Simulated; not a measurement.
All-electron atom: the americium ion Am+ in [Rn] 5f7 7s1.

Calculated with a radial shooting solver on a logarithmic mesh with Libxc functionals: scalar-relativistic Kohn-Sham, PBEsol, spin-unpolarised, spherical densities, point nucleus.

Energy parts (hartree):
total: -30382.9228
kinetic: 36308.5626
electron-nucleus: -77434.4065
Hartree: 11236.0709
exchange-correlation: -493.1498

Orbitals (lengths in bohr, moments of r in powers of bohr):
| orbital | occ. | eigenvalue (hartree) | <r^2> | <1/r> |
|---|---|---|---|---|
| 1s | 2 | -4616.732 | 0.0002382 | 130.6 |
| 2s | 2 | -874.0891 | 0.003545 | 30.78 |
| 2p | 6 | -717.0373 | 0.003232 | 25.16 |
| 3s | 2 | -223.0978 | 0.02272 | 11.30 |
| 3p | 6 | -179.8785 | 0.02472 | 9.736 |
| 3d | 10 | -144.4169 | 0.02064 | 8.999 |
| 4s | 2 | -58.03665 | 0.1042 | 4.941 |
| 4p | 6 | -43.94950 | 0.1228 | 4.303 |
| 4d | 10 | -30.47714 | 0.1334 | 3.887 |
| 4f | 14 | -16.42592 | 0.1300 | 3.548 |
| 5s | 2 | -13.20830 | 0.4374 | 2.254 |
| 5p | 6 | -8.78073 | 0.5602 | 1.932 |
| 5d | 10 | -4.31369 | 0.7721 | 1.610 |
| 5f | 7 | -0.32494 | 2.288 | 1.014 |
| 6s | 2 | -2.10369 | 2.145 | 0.9539 |
| 6p | 6 | -1.07489 | 3.415 | 0.7416 |
| 6d | 0 | -0.24806 | 10.93 | 0.4201 |
| 7s | 1 | -0.33208 | 15.35 | 0.3374 |
| 7p | 0 | -0.18447 | 29.12 | 0.2424 |

The highest occupied level is 5f at -8.842 eV. The density falls to 0.001 e/bohr^3 at r = 4.52 bohr. Summed over all electrons, <r^2> = 72.63 bohr^2, which gives a Langevin (diamagnetic) susceptibility term of -57.5 x 10^-6 cm^3/mol.

The run behind this took 0.29 s (wall time) on one thread (processor not recorded).
